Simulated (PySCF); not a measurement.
No relativistic terms, a single conformation, gas phase, fast rotation and ring inversion assumed for equivalent nuclei. PBE0/pcSseg-1 with gauge-including orbitals; geometry from GFN2-xTB; PySCF.

δ = σ(ref) − σ, references computed at the same level: ¹H, ¹³C against TMS. Shifts are as computed. Against solution values, carbons near 30 ppm lie about +3 ppm off and those near 130 ppm about +5 ppm; carbons on Cl a further +6 ppm. Of 1211 compounds with measured shifts, 218 miss one by over three times the rms of a fit or turn the order of signals round; such compounds aren't used in these exercises. Carbons bonded to Cl come out too deshielded. OH and NH positions are gas-phase values without hydrogen bonding to other molecules.

Problem. Order these molecules by the shift of their most deshielded carbon, lowest δ first.
A. C[C@H](O)C#N
B. C[Si@@]1(N)[SiH2][SiH2][Si@H]1N
C. NCC1=C[SiH2]C1([SiH3])[SiH3]
D. C[C@@H]1[SiH2]C=C1C#CC1CC1

Solution. B (-0.3 ppm, methyl carbon bonded to Si), A (124.8 ppm, nitrile carbon), D (160.1 ppm, fully substituted alkene carbon), C (187.5 ppm, fully substituted alkene carbon).

Problem. Order these molecules by the shift of their most shielded carbon, lowest δ first.
A. CCCC(=O)Cl
B. C[Si@@]1(N)[SiH2][SiH2][Si@H]1N
C. C[C@H](O)C#N

Solution. B (-0.3 ppm, methyl carbon bonded to Si), A (15.0 ppm, methyl carbon), C (27.0 ppm, methyl carbon).

Problem. How many ¹³C and ¹H signals does each give (equivalence by symmetry and fast rotation, but not about amide C–N or C=N bonds)? `C[C@H](O)C#N`, `C[C@@H]1[SiH2]C=C1C#CC1CC1`, `NCC1=C[SiH2]C1([SiH3])[SiH3]`, `C[Si@@]1(N)[SiH2][SiH2][Si@H]1N`, `CCCC(=O)Cl`

Solution. C[C@H](O)C#N: 3 C, 3 H; C[C@@H]1[SiH2]C=C1C#CC1CC1: 9 C, 10 H; NCC1=C[SiH2]C1([SiH3])[SiH3]: 4 C, 5 H; C[Si@@]1(N)[SiH2][SiH2][Si@H]1N: 1 C, 8 H; CCCC(=O)Cl: 4 C, 3 H.

Cost: 5 timed runs behind this (PBE0/pcSseg-1 NMR shielding; inputs of 10 to 22 atoms) needed 5.9 s to 2.2 min of wall time each (median 61 s), on one thread of various Arm Neoverse and Intel Xeon processors (where recorded). Some hosts were shared, so the times are rough.
